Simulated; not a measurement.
Reactions of `C#C[SiH2]N`.

Gas-phase electronic energies from the program, PBE0-D4/def2-TZVP geometries. CCSD(T)/CBS is the MP2 limit (def2-TZVPP, def2-QZVPP) plus CCSD(T) − MP2 in def2-TZVPP, frozen cores. This one scheme is used for every species. DFT in def2-TZVPP. Elements past krypton have def2 core potentials. For Ga, Sn outer-core shells are correlated without core-valence functions, which leaves a few kJ/mol of doubt a bond. Scalar relativity is left out up to krypton. One conformer a species, not always the lowest.

```json
{"reaction": "`C#C[SiH2]N` + `[GaH3]` → `C#C[SiH2][GaH2]` + NH₃", "CCSD(T)/CBS(def2) (kJ/mol)": "30"}
{"reaction": "`C#C[SiH2]N` + `BO` → `BO[SiH2]N` + `C#C`", "CCSD(T)/CBS(def2) (kJ/mol)": "-63"}
{"reaction": "`C#C[SiH2]N` + `[OH][SnH3]` → `N[SiH2][O][SnH3]` + `C#C`", "CCSD(T)/CBS(def2) (kJ/mol)": "-90"}
{"reaction": "`C#C[SiH2]N` + `F[CH2][AlH2]` → `C#C[SiH2][CH](F)[AlH2]` + NH₃", "CCSD(T)/CBS(def2) (kJ/mol)": "34"}
{"reaction": "`C#C[SiH2]N` + `CCF` → `CC(F)[SiH2]N` + `C#C`", "CCSD(T)/CBS(def2) (kJ/mol)": "64"}
{"reaction": "`C#C[SiH2]N` + `C#N` → `C#C[SiH2]C#N` + NH₃", "CCSD(T)/CBS(def2) (kJ/mol)": "13"}
{"reaction": "`C#C[SiH2]N` + `N[SiH](S)Cl` → `N[SiH2]S[SiH](N)Cl` + `C#C`", "CCSD(T)/CBS(def2) (kJ/mol)": "?"}
{"reaction": "`C#C[SiH2]N` + `NC[SiH3]` → `N[SiH2]C(N)[SiH3]` + `C#C`", "CCSD(T)/CBS(def2) (kJ/mol)": "?"}
```

Problem. Fill in the missing values. (Best estimate.)

Solution. The program gave: `C#C[SiH2]N` + `N[SiH](S)Cl` → `N[SiH2]S[SiH](N)Cl` + `C#C`: -36.1 kJ/mol; `C#C[SiH2]N` + `NC[SiH3]` → `N[SiH2]C(N)[SiH3]` + `C#C`: +42.9 kJ/mol.

Largest T1 diagnostic: 0.014, for `C#N`.

Wall-clock times of runs on species here (3 to 15 atoms): PBE0-D4/def2-TZVPP single point (19 runs), 0.3 to 8.5 s each on 2 to 4 threads, plus one NVIDIA H100 GPU for 2 of the runs; PBE0-D4/def2-TZVP vibrational analysis (14 runs), 3.6 s to 3.6 min each on 2 to 4 threads. They ran on various AMD EPYC, Arm Neoverse and Intel Xeon processors (where recorded). Some hosts and some GPUs were shared with other jobs. The program was a development build.
